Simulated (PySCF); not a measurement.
## Relaxation of singlet LrS(OH)

Computed with PBE in PySCF with Lr Stuttgart RSC 1997 with ECP60, S def2-SVP, O def2-SVP, H def2-SVP; scalar-relativistic core potentials, no spin–orbit coupling; density-fitted integrals. A (50,194) grid was used.

A hand-made linear (heavy-atom frame) start, of Cs symmetry, held to at least that symmetry:

```xyz
4
charge 0 multiplicity 1, angstrom
Lr    0.0024    0.0000    0.1171
S     0.0024    0.0000   -2.2329
O     0.0024    0.0000    2.3571
H    -0.7330    0.0000    2.9742
```

Optimiser trace:
| step | E − E(last) (kJ/mol) | largest gradient (Eh/bohr) |
| --- | --- | --- |
| 0 | 112.43 | 0.04520 |
| 2 | 86.70 | 0.03253 |
| 4 | 60.35 | 0.02300 |
| 6 | 36.22 | 0.01636 |
| 8 | 20.69 | 0.02727 |
| 10 | 17.11 | 0.00777 |
| 12 | 12.66 | 0.02984 |
| 14 | 5.77 | 0.01096 |
| 16 | 4.53 | 0.01464 |
| 18 | 1.49 | 0.00372 |
| 20 | 0.52 | 0.00338 |
| 22 | 0.11 | 0.00486 |
| 24 | 0.01 | 0.00023 |
| 26 | 0.00 | 0.00002 |

It ends at Cs with Lr–O 2.001 Å, Lr–S 2.320 Å, O–H 0.972 Å; H–O–Lr 138.9°, O–Lr–S 109.7°. A frequency run shows a minimum. Other isomers or separated fragments may lie lower.

Final geometry:
Coordinates in bohr (charge 0 multiplicity 1):
```
Lr    0.4005    0.0000    0.1618
S    -2.4393    0.0000   -3.1795
O    -1.4844    0.0000    3.4409
H    -3.2204    0.0000    4.0387
```

Stability towards spin polarisation was not tested. No spin–orbit coupling is included, which matters more the heavier the element.

Of two timed runs behind this (inputs of 4 atoms), the shorter took 85 s of wall time and the longer 1.9 min, on 4 threads (processor not recorded).
